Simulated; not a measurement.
Reactions of C$_{2}$H$_{8}$GaN, SMILES `C[CH](N)[GaH2]`.

Calculated with an electronic-structure code (gas phase, PBE0-D4/def2-TZVP geometries, no zero-point term in ΔE). CCSD(T)/CBS adds triple-zeta CCSD(T) − MP2 to the extrapolated MP2 energy (def2 sets, frozen cores). This one scheme is used for every species, atoms too. DFT in def2-TZVPP. No spin–orbit coupling; open shells (•) take unrestricted orbitals. Spin–orbit coupling would lower the free atoms: a little for C; clearly for Ga. Elements past krypton have def2 core potentials. Bonds to Br, Ga, Ge, Sb, Se are less sure, by a few kJ/mol each and by 10 to 20 or more in all where they break to atoms, as the def2 sets lack core-valence functions. Scalar relativity is left out up to krypton. Each species was taken in one conformer, which may not be the lowest. Close contacts that the SMILES don't draw, and that count in the energies: Ga···N 2.54 Å in `C[CH](N)[GaH2]`; Ga···O 2.32 Å in `C[CH](O)[GaH2]`; O···Ga 2.40 Å in `C[CH]([GaH2])O[SiH2][GeH3]`.

| reaction | CCSD(T)/CBS(def2) (kJ/mol) |
| --- | --- |
| `C[CH](N)[GaH2]` + `O[SiH2][SiH3]` → `O[SiH]([SiH3])[GaH2]` + `CCN` | -41 |
| `C[CH](N)[GaH2]` + `C=CCO` → `C=C[CH2][GaH2]` + `CC(N)O` | -71 |
| `C[CH](N)[GaH2]` + `C=C(O)BF` → `C=[C](O)[GaH2]` + `CC(N)BF` | -2 |
| `C[CH](N)[GaH2]` → `C[N](C)[GaH2]` | -54 |
| `C[CH](N)[GaH2]` + H₂O → `C[CH](O)[GaH2]` + NH₃ | 12 |
| `C[CH](N)[GaH2]` → 2 C• + Ga• + 8 H• + N• | ? |
| `C[CH](N)[GaH2]` + HBr → `[GaH2][Br]` + `CCN` | ? |
| `C[CH](N)[GaH2]` + `O[SiH2][GeH3]` → `C[CH]([GaH2])O[SiH2][GeH3]` + NH₃ | ? |
| `C[CH](N)[GaH2]` + `[F][SbH][SeH]` → `[GaH2][SbH][SeH]` + `CC(N)F` | -27 |

Task: Fill in the missing values. (Best estimate.)

Result: The calculation gave: `C[CH](N)[GaH2]` → 2 C• + Ga• + 8 H• + N•: +4009.5 kJ/mol; `C[CH](N)[GaH2]` + HBr → `[GaH2][Br]` + `CCN`: -167.9 kJ/mol; `C[CH](N)[GaH2]` + `O[SiH2][GeH3]` → `C[CH]([GaH2])O[SiH2][GeH3]` + NH₃: +2.0 kJ/mol.

Largest T1 diagnostic: 0.015, for `C[N](C)[GaH2]`.

Wall-clock times of runs on species here (2 to 17 atoms): PBE0-D4/def2-TZVPP single point (21 runs), 0.2 to 7 s each on 2 to 4 threads, plus one NVIDIA H100 GPU for one of the runs; PBE0-D4/def2-TZVP vibrational analysis (19 runs), 0.8 s to 3.3 min each on 2 to 4 threads, plus one NVIDIA H100 GPU for 2 of the runs. They ran on various AMD EPYC and Arm Neoverse processors (where recorded). Some hosts and some GPUs were shared, so the times are rough. The program was a development build.
